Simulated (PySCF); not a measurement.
# NMR parameters of Cu(py)(CF3)

Cu(py)(CF3), C6H5CuF3N, point group C1.

Bonds: Cu1-N2, Cu1-C13, N2-C3, N2-C7, C3-C4, C4-C5, C5-C6, C6-C7, C13-F14, C13-F15, C13-F16. C3 carries H8; C4 carries H9; C5 carries H10; C6 carries H11; C7 carries H12.

GIAO calculations in PySCF 2.14.0 with density-fitted response routines on the PBE0-D3(BJ)/def2-SVP structure: isolated species, non-relativistic, equivalent atoms averaged; basis pcSseg-1 (pcSseg-2 on Cu).

**Question.** Give the isotropic shieldings (ppm) with B3LYP, PBE, PBE0.

**Answer.** 
```csv
atoms,environment,B3LYP,PBE,PBE0
Cu1,"Cu bonded to C, N",917,574,981
F14/F15/F16,fluorine bonded to C,214.6,193.5,221.0
N2,"nitrogen bonded to 2 C, Cu",-30.7,-21.2,-22.5
C3/C7,"carbon bonded to C, N, H",23.2,28.8,28.8
C13,"carbon bonded to Cu, 3 F",24.8,24.2,33.5
C5,"carbon bonded to 2 C, H",33.3,38.8,38.6
C4/C6,"carbon bonded to 2 C, H",47.5,50.1,53.2
H8/H12,"hydrogen on a carbon bonded to C, N",22.82,22.64,22.59
H10,hydrogen on a carbon bonded to 2 C,23.51,23.45,23.25
H9/H11,hydrogen on a carbon bonded to 2 C,23.97,23.84,23.71
HOMO–LUMO gap (eV),–,3.43,1.74,3.75
```

**Question.** And the chemical shifts, against references computed in the same way?

**Answer.** 
| atoms | nucleus, reference | B3LYP | PBE | PBE0 |
| --- | --- | --- | --- | --- |
| F14/F15/F16 | $^{19}$F, CFCl3 | -42.7 | -48.8 | -43.8 |
| N2 | $^{15}$N, NH3 | 294.2 | 286.3 | 288.2 |
| C3/C7 | $^{13}$C, TMS | 156.0 | 151.3 | 155.6 |
| C13 | $^{13}$C, TMS | 154.4 | 155.9 | 150.9 |
| C5 | $^{13}$C, TMS | 146.0 | 141.2 | 145.8 |
| C4/C6 | $^{13}$C, TMS | 131.7 | 129.9 | 131.2 |
| H8/H12 | $^{1}$H, TMS | 8.56 | 8.55 | 8.67 |
| H10 | $^{1}$H, TMS | 7.87 | 7.74 | 8.02 |
| H9/H11 | $^{1}$H, TMS | 7.42 | 7.36 | 7.56 |

**Question.** Which part of the shielding of Cu1 depends on the functional?

**Answer.** Diamagnetic: B3LYP 2407, PBE 2406, PBE0 2407 ppm; paramagnetic: B3LYP -1490, PBE -1832, PBE0 -1426 ppm. The diamagnetic part, set mainly by inner electrons, hardly moves; the paramagnetic part goes with low-lying magnetically allowed excitations and carries the spread.

**Question.** What couplings does PBE/pcJ-1 (pcSseg-1 on Cu) (spin–dipole term only in couplings to heteroatoms) give?

**Answer.** $^{1}J$(C13,F14) = -448.3, $^{1}J$(C3,H8) = 178.8, $^{1}J$(C4,H9) = 162.0, $^{1}J$(C5,H10) = 159.1, $^{2}J$(N2,H8) = -8.2, $^{2}J$(C4,H8) = 7.4, $^{2}J$(C3,H9) = 5.0, $^{2}J$(F14,F15) = -3.7, $^{3}J$(C3,H12) = 10.1, $^{3}J$(H9,H10) = 8.0, $^{3}J$(C4,H11) = 6.8, $^{3}J$(C3,H10) = 6.6, $^{3}J$(C5,H8) = 6.5, $^{3}J$(H8,H9) = 5.8 Hz (averaged over equivalent pairs; isotopes $^{13}$C, $^{19}$F, $^{1}$H, $^{15}$N).

Unscaled 19F shifts against computed CFCl3 carry errors that often reach 10 to 50 ppm. Experimental scales use liquid or dissolved standards, which lie at an offset from isolated NH3 (liquid NH3: subtract about 20 ppm). Unscaled 15N shifts of sp2 nitrogen come out 20 to 40 ppm too high even then.

Wall times with 16 atoms in the input: B3LYP/pcSseg-1 Cu:pcSseg-2 NMR shielding, 29 s; PBE0/pcSseg-1 Cu:pcSseg-2 NMR shielding, 40 s; PBE/pcSseg-1 Cu:pcSseg-2 NMR shielding, 44 s; PBE/pcJ-1 Cu:pcSseg-1 indirect spin-spin coupling, 59 s. They ran on 2 threads of AMD EPYC 9R45. The times give a sense of scale, and aren't a controlled comparison. The hosts were shared with other jobs.
